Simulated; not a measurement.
Compare A (`CC[Si]N`) with its isomer B (`C/N=C\[SiH3]`).

Program: an electronic-structure code. Geometries: PBE0-D4/def2-TZVP. ΔE: electronic, gas phase. CCSD(T)/CBS adds triple-zeta CCSD(T) − MP2 to the extrapolated MP2 energy (def2 sets, frozen cores). Functionals use def2-TZVPP. B3LYP here is the variant with VWN-RPA as its local correlation; programs differ in this. Each species was taken in one conformer, which may not be the lowest.

Which isomer does CCSD(T)/CBS put lower? Give the gap. (An estimate is asked.)

The calculation gave: A, by 120.2 kJ/mol.

Give E(B) − E(A) in kJ/mol with B2PLYP, PBE-D4, ωB97M-V, PBE0-D4, CCSD(T)/def2-SVP, CCSD/def2-TZVPP, B3LYP. (Best estimate.)

The program gave: B2PLYP 112.8, PBE-D4 114.1, ωB97M-V 127.2, PBE0-D4 119.9, CCSD(T)/def2-SVP 98.0, CCSD/def2-TZVPP 117.4, B3LYP 109.7. None reverses the order clearly.

Does the order hold for the free energy at 298.15 K (harmonic terms from PBE0-D4)? (An estimate is asked.)

The program gave: Yes: G(B) − G(A) = +98.2 kJ/mol, for one conformer each.

Largest T1 diagnostic: 0.013.

In def2-TZVPP, CCSD(T) changes the Hartree–Fock value by +17.9 kJ/mol (the triples alone add −2.5 kJ/mol) and MP2 changes it by +23.8 kJ/mol. From BLYP to BHLYP (50 % exact exchange), in def2-TZVPP and without D4, E(B) − E(A) moves by +10.5 kJ/mol.

Wall-clock times of runs on species here (11 atoms): PBE-D4/def2-TZVPP single point (2 runs), 3.6 to 3.9 s each; CCSD(T)/def2-SVP single point (2 runs), 4.7 to 7.5 s each; PBE0-D4/def2-TZVP relaxation (2 runs), 24 to 46 s each; CCSD(T)/def2-TZVPP single point (2 runs), 98 s to 8.3 min each. They ran on 2 threads of Arm Neoverse V1 (where recorded). Some hosts were shared with other jobs. The program was a development build.
